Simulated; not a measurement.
Reactions of ClH5SSi2 (`[SiH3]S[SiH2]Cl`).

Isolated molecules relaxed with PBE0-D4/def2-TZVP; ΔE leaves out vibrations. CBS: MP2 limit from def2 TZ/QZ plus the TZ coupled-cluster correction, frozen cores. This one scheme is used for every species, atoms too. Functionals use def2-TZVPP. B3LYP here is the variant with VWN-RPA as its local correlation; programs differ in this. No spin–orbit coupling; open shells (•) take unrestricted orbitals. Elements past krypton have def2 core potentials. For Ge, In, Sn outer-core shells are correlated without core-valence functions, so the limit isn't a true one: a few kJ/mol of doubt a bond, and 10 to 20 or more in all where bonds break to atoms. Scalar relativity is left out up to krypton. Each species was taken in one conformer, which may not be the lowest.

```
                                                                            reaction  CCSD(T)/CBS(def2) (kcal/mol)
             `[SiH3]S[SiH2]Cl` + `FC#[C][GeH3]` → `FC#[C][GeH2][SiH3]` + `S[SiH2]Cl`                          10.9
                                    `[SiH3]S[SiH2]Cl` + H• → `[SiH2]S[SiH2]Cl`• + H₂                         -14.3
                             `[SiH3]S[SiH2]Cl` + `BOCF` → `BO[SiH3]` + `FCS[SiH2]Cl`                             ?
                   `[SiH3]S[SiH2]Cl` + `S[SiH2]Cl` → `Cl[SiH2]S[SiH2]Cl` + `[SiH3]S`                           0.5
                           `[SiH3]S[SiH2]Cl` + `C=CCN` → `C=CCN[SiH2]Cl` + `[SiH3]S`                             ?
  `[SiH3]S[SiH2]Cl` + `C[O][In]([OH])[OH]` → `C[O][In]([OH])[O][SiH3]` + `S[SiH2]Cl`                          -9.4
                            `[SiH3]S[SiH2]Cl` + acetylene → `C#C[SiH2]S[SiH3]` + HCl                          14.4
       `[SiH3]S[SiH2]Cl` + `CO[Si](S)(Cl)Cl` → `CO[Si]([SiH3])(Cl)Cl` + `SS[SiH2]Cl`                          38.2
`[SiH3]S[SiH2]Cl` + `O[CH]([SiH3])[SnH3]` → `OC([SiH3])[SiH2]Cl` + `[SiH3][S][SnH3]`                             ?
                               `[SiH3]S[SiH2]Cl` + `CBC` → `C[SiH2]Cl` + `CBS[SiH3]`                          -6.0
```

Q: Fill in the missing values. (Best estimate.)

A: The calculation gave: `[SiH3]S[SiH2]Cl` + `BOCF` → `BO[SiH3]` + `FCS[SiH2]Cl`: -6.2 kcal/mol; `[SiH3]S[SiH2]Cl` + `C=CCN` → `C=CCN[SiH2]Cl` + `[SiH3]S`: -1.2 kcal/mol; `[SiH3]S[SiH2]Cl` + `O[CH]([SiH3])[SnH3]` → `OC([SiH3])[SiH2]Cl` + `[SiH3][S][SnH3]`: -5.6 kcal/mol.

Largest T1 diagnostic: 0.017, for `C[O][In]([OH])[OH]`.

Wall times of runs on species here (2 to 14 atoms): PBE0-D4/def2-TZVPP single point (27 runs), 0.05 to 19 s each on 2 to 4 threads, plus one NVIDIA H100 GPU for 2 of the runs; PBE0-D4/def2-TZVP relaxation (27 runs), 0.15 s to 2 min each on 2 to 4 threads, plus one NVIDIA H100 GPU for 6 of the runs; CCSD(T)/def2-TZVPP single point (27 runs), 0.1 s to 7.6 min each on 2 to 4 threads, plus one NVIDIA H100 GPU for 6 of the runs; PBE0-D4/def2-TZVP vibrational analysis (17 runs), 0.15 s to 9.3 min each on 2 to 4 threads. They ran on various AMD EPYC, Arm Neoverse and Intel Xeon processors (where recorded). Some hosts and some GPUs were shared, and the program was a development build.
